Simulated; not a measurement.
Coulomb parameter of the 6d shell of the dubnium ion Db2+ in the model configuration [Rn] 5f14 6d0.5 7s1 7p1.5, as a second difference U = [E(n + 0.5) + E(n - 0.5) - 2 E(n)] / (0.5)^2 with all orbitals relaxed. "Bare": the charge of the atom changes with n. "Screened": the 7p shell takes up the change at fixed total charge, which measures U(6d,6d) + U(7p,7p) - 2 U(6d,7p). Calculated with a radial shooting solver on a logarithmic mesh with Libxc functionals: scalar-relativistic Kohn-Sham, BLYP, spin-unpolarised, spherical densities, finite nucleus; Fermi nuclear charge, rms radius 5.96 fm (estimated from 0.836 A^(1/3) + 0.57 fm).

| case | configuration | E - E(n) (eV) |
|---|---|---|
| start | [Rn] 5f14 6d0.5 7s1 7p1.5 | 0.000 |
| bare +0.5 | [Rn] 5f14 6d1 7s1 7p1.5 | -10.041 |
| bare -0.5 | [Rn] 5f14 7s1 7p1.5 | 12.501 |
| screened +0.5 | [Rn] 5f14 6d1 7s1 7p1 | -3.736 |
| screened -0.5 | [Rn] 5f14 7s1 7p2 | 4.090 |

U(bare) = 9.840 eV, U(screened by 7p) = 1.416 eV, against the Slater integral F0(6d,6d) = 11.963 eV with frozen orbitals.

Cost: 5 timed runs behind this took 0.15 to 0.18 s of wall time each (median 0.16 s), on one thread (processor not recorded).
